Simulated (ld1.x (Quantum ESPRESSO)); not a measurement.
# Logarithmic derivatives: Th (Z = 90), TM

thorium, norm-conserving Troullier–Martins (Kleinman–Bylander form), made with ld1.x (Quantum ESPRESSO) 7.5 (LDA (PZ), fully relativistic). Core [Xe] 4f14 5d10 6s2, reference 5f0 6p6 6d2 7s0.5 7p0 (charge +1.5). Waves: 6p (bound): rc 2.75 bohr; 6d (bound): rc 3.80 bohr; 5f (bound, empty): rc 1.15 bohr; 7s (bound): rc 3.15 bohr. Local part: the s channel. Core correction: none.

Open shells are filled in proportion to 2j + 1 (rel_dist='average').

The phase is arctan(r·u′/u) with u = r·R(r), unwrapped; energies in Ry, scanned from -4 to 5 Ry. A pole is an energy at which the radial function vanishes at the test radius. The pseudo phase is shifted by a multiple of π to meet the all-electron one at the reference energy, and phase errors are pseudo minus all-electron; the curves can meet again beyond the range given. Levels narrower than the energy grid can be missing from the lists of poles.

Problem. For each channel, where are the poles, and over which energies does the pseudopotential scatter like the atom?

Solution.

```tsv
channel	radius (bohr)	reference energy (Ry)	poles, all-electron	poles, pseudo	unbroken range about the reference energy with phases within 0.05 rad	phase error 1 Ry above the reference energy (rad)
s	4.08	-0.92	-0.20, 3.76	-0.24, 1.86, 4.82	below 0.3	-0.026
p1/2	4.08	-2.85	-2.84, 0.44, 4.56	-2.84, 1.14	below -1.2	+0.008
p3/2	4.08	-2.26	-2.23, 0.87	-2.23, 1.45	below -1.0	+0.019
d3/2	4.08	-0.90	-0.68, 2.25	-0.67, 2.79	below 0.1	+0.042
d5/2	4.08	-0.86	-0.60, 2.37	-0.59, 2.88	below 0.2	+0.034
f5/2	4.08	-1.00	-0.97, 1.26, 4.70	-0.97, 2.15	-1.0 to -0.4	+0.319
f7/2	4.08	-0.95	-0.92, 1.29, 4.75	-0.92, 2.17	below -0.4	+0.378
```

Phases in the d5/2 channel:

```
E (Ry)  all-electron  pseudo
 -4.00         1.434   1.434
 -3.76         1.429   1.429
 -3.52         1.423   1.423
 -3.28         1.415   1.415
 -3.04         1.407   1.407
 -2.80         1.397   1.397
 -2.56         1.385   1.385
 -2.32         1.369   1.370
 -2.08         1.349   1.350
 -1.84         1.320   1.321
 -1.60         1.274   1.276
 -1.36         1.183   1.185
 -1.12         0.876   0.881
 -0.88        -0.982  -0.982
 -0.64        -1.537  -1.535
 -0.40        -1.677  -1.671
 -0.16        -1.769  -1.758
  0.08        -1.874  -1.848
  0.32        -2.053  -1.983
  0.56        -2.521  -2.265
  0.80        -3.652  -3.038
  1.04        -4.259  -3.972
  1.28        -4.466  -4.331
  1.52        -4.564  -4.480
  1.76        -4.624  -4.560
  2.00        -4.665  -4.611
  2.24        -4.697  -4.647
  2.48        -4.725  -4.676
  2.72        -4.750  -4.699
  2.96        -4.776  -4.719
  3.20        -4.805  -4.738
  3.44        -4.841  -4.756
  3.68        -4.891  -4.775
  3.92        -4.972  -4.796
  4.16        -5.141  -4.821
  4.40        -5.684  -4.853
  4.64        -6.977  -4.896
  4.88        -7.464  -4.965
```

Time and hardware: the run behind this took 3.1 s of wall time on one thread (processor not recorded).
